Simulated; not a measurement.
The numbers below are computed, except where a source is named.
Lv, configuration [Rn] 5f14 6d10 7s2 7p4 (a chosen configuration; the ground configuration is not known). Level of theory: scalar-relativistic Kohn-Sham, LDA (Slater exchange, Perdew-Wang correlation), spin-polarised, spherical densities, finite nucleus; open shells are filled with parallel spins first (spin-orbit coupling, left out, can overturn this in heavy ions); Fermi nuclear charge, rms radius 6.12 fm (estimated from 0.836 A^(1/3) + 0.57 fm) (a radial shooting solver on a logarithmic mesh with Libxc functionals).

Radial electron density D(r) = 4 pi r^2 rho(r):

| r (bohr) | D(r) (e/bohr) | spin D(r) |
|---|---|---|
| 0.0005084 | 44.68 | -0.0000685 |
| 0.0007001 | 61.46 | -0.0000904 |
| 0.0009642 | 82.52 | -0.000113 |
| 0.001328 | 107.6 | -0.000127 |
| 0.001829 | 135.2 | -0.000112 |
| 0.002518 | 161.9 | -0.0000229 |
| 0.003468 | 181.9 | 0.000238 |
| 0.004776 | 188.6 | 0.000857 |
| 0.006524 | 179.3 | 0.00211 |
| 0.008985 | 160.9 | 0.00447 |
| 0.01237 | 155.2 | 0.00805 |
| 0.01704 | 183.6 | 0.0116 |
| 0.02347 | 232.0 | 0.0114 |
| 0.03232 | 242.9 | 0.00410 |
| 0.0445 | 204.0 | -0.00259 |
| 0.06129 | 205.5 | 0.00854 |
| 0.0844 | 246.5 | 0.0189 |
| 0.1162 | 200.3 | 0.00000864 |
| 0.1601 | 174.5 | 0.0206 |
| 0.2204 | 188.1 | 0.0212 |
| 0.3035 | 105.0 | 0.0127 |
| 0.418 | 83.01 | 0.0627 |
| 0.5757 | 71.20 | -0.00627 |
| 0.7928 | 38.81 | 0.164 |
| 1.083 | 23.63 | 0.0178 |
| 1.492 | 12.33 | 0.104 |
| 2.054 | 5.473 | 0.748 |
| 2.829 | 2.358 | 0.838 |
| 3.895 | 0.8474 | 0.392 |
| 5.364 | 0.1801 | 0.0806 |
| 7.387 | 0.01664 | 0.00610 |
| 10.17 | 0.0005152 | 0.000122 |

D(r) has 5 maxima, at r = 0.00463, 0.0291, 0.0858, 0.200, 0.460 bohr, and minima at 0.0113, 0.0522, 0.147, 0.380 bohr, inside which lie 1.76, 10.44, 30.32, 62.92 electrons.

Cost: the run behind this took 0.47 s of wall time on one thread (processor not recorded).
